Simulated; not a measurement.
Neutral chlorine, configuration [Ne] 3s1.5 3p5.5 (fractional occupations, a model configuration). All-electron calculation, non-relativistic Kohn-Sham, TPSS, spin-unpolarised, spherical densities, point nucleus; meta-GGA in the generalised Kohn-Sham scheme. Program: a radial shooting solver on a logarithmic mesh with Libxc functionals.

Local quantities along the radius. ELF = 1/(1 + alpha^2) is the electron localisation function; alpha = (tau - tau_W)/tau_unif compares the Pauli kinetic energy density with that of the uniform gas.

r (bohr)	ELF	alpha
0.006943	1.000	0.01256
0.008826	1.000	0.01369
0.01131	1.000	0.01536
0.01438	1.000	0.01770
0.01843	1.000	0.02136
0.02342	0.999	0.02697
0.03002	0.999	0.03672
0.03816	0.997	0.05374
0.04851	0.992	0.08699
0.06216	0.974	0.1621
0.07902	0.899	0.3355
0.1013	0.630	0.7661
0.1287	0.310	1.493
0.165	0.245	1.756
0.2097	0.443	1.122
0.2687	0.729	0.6101
0.3416	0.845	0.4275
0.4378	0.848	0.4228
0.5565	0.661	0.7159
0.7132	0.161	2.284
0.9066	0.122	2.688
1.162	0.605	0.8082
1.477	0.832	0.4489
1.893	0.825	0.4606
2.406	0.716	0.6300
3.083	0.449	1.107
3.919	0.154	2.341
5.023	0.024	6.385
6.385	0.002	23.26

On this mesh the ELF has minima near r = 0.15, 0.80 bohr, which separate the shells, and maxima near 0.39 (0.86), 1.7 (0.84).

Self-consistent cycle (total energy in hartree, residual of the potential): 1: -459.870564, 2e+00; 2: -459.911388, 1e+00; 3: -459.942099, 3e-02; 4: -459.942393, 1e-02; 5: -459.942402, 4e-03; 6: -459.942404, 2e-03; 7: -459.942405, 5e-05; 8: -459.942405, 2e-06; 9: -459.942405, 2e-06; 10: -459.942405, 1e-06.

The run behind this took 0.07 s of wall time on one thread (processor not recorded).
